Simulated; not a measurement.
Reaction (redistribution): `B[SiH](F)[SeH]` + `C[CH2][GaH][CH3]` → `C[SiH](F)[SeH]` + `B[CH2][GaH][CH3]`

Program: an electronic-structure code. Geometries: PBE0-D4/def2-TZVP. ΔE: electronic, gas phase. CCSD(T)/CBS is the MP2 limit (def2-TZVPP, def2-QZVPP) plus CCSD(T) − MP2 in def2-TZVPP, frozen cores. DFT in def2-TZVPP. B3LYP here is the variant with VWN-RPA as its local correlation; programs differ in this. For Ga, Se outer-core shells are correlated without core-valence functions, which leaves a few kJ/mol of doubt a bond. Scalar relativity is left out up to krypton. One conformer a species, not always the lowest. Close contacts that the SMILES don't draw, and that count in the energies: Se···B 2.25 Å in `B[SiH](F)[SeH]`.

Question: Is it downhill or uphill in electronic energy at CCSD(T)/CBS, and by how much? (Best estimate.)

Answer: the program gave: Downhill: ΔE = -116.8 kJ/mol.

Question: What do these levels give: r2SCAN-D4, B2PLYP, PBE0, B3LYP, CCSD/def2-TZVPP, CCSD(T)/def2-TZVPP? (An estimate is asked.)

Answer: The calculation gave: r2SCAN-D4 -108.0, B2PLYP -119.0, PBE0 -101.4, B3LYP -117.2, CCSD/def2-TZVPP -120.8, CCSD(T)/def2-TZVPP -114.3 kJ/mol.

Largest T1 diagnostic among the species: 0.012.

In def2-TZVPP, CCSD(T) changes the Hartree–Fock value by +45.6 kJ/mol (the triples alone add +6.4 kJ/mol) and MP2 changes it by +43.6 kJ/mol. From PBE to PBE0 (25 % exact exchange), in def2-TZVPP and without D4, ΔE moves by −12.0 kJ/mol.

Wall-clock times of runs on species here (8 to 13 atoms): PBE0-D4/def2-TZVPP single point (4 runs), 2.8 to 3.8 s each; MP2/def2-QZVPP single point (4 runs), 18 to 24 s each; PBE0-D4/def2-TZVP relaxation (4 runs), 21 to 42 s each; CCSD(T)/def2-TZVPP single point (4 runs), 95 s to 3.1 min each. They ran on 4 threads of Arm Neoverse V1 or Arm Neoverse V2 (where recorded). Some hosts were shared, and the program was a development build.
